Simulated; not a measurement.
Results of a calculation; reference values are marked as such.
Q: These are the eigenvalues of the occupied orbitals of an atom or ion with whole-number occupations (hartree). Level of theory: scalar-relativistic Kohn-Sham, PBEsol, spin-polarised, spherical densities, finite nucleus; Fermi nuclear charge, rms radius of each element as measured or else 0.836 A^(1/3) + 0.57 fm (a radial shooting solver on a logarithmic mesh with Libxc functionals).

orbital  eigenvalue
1s up     -5455.911
1s down   -5454.803
2s up     -1375.293
2s down   -1373.089
2p up     -1199.367

Which element is it, and in what charge state? The configuration may be excited. Open shells, if any, are filled with parallel spins first.

A: Z = 98, californium, charge +93: Cf93+ in [He] 2s2 2p1. The list shows which subshells hold electrons but not how many an open one holds; the 1s level, -5455.9 hartree, gives Z - s = 104.5 by -(Z - s)^2/2, which with screening and relativity narrows Z to a few neighbours, and the depths of the outer levels then fix element, charge and occupations together.

Cost: the calculation behind this took 0.06 s on one thread (processor not recorded).
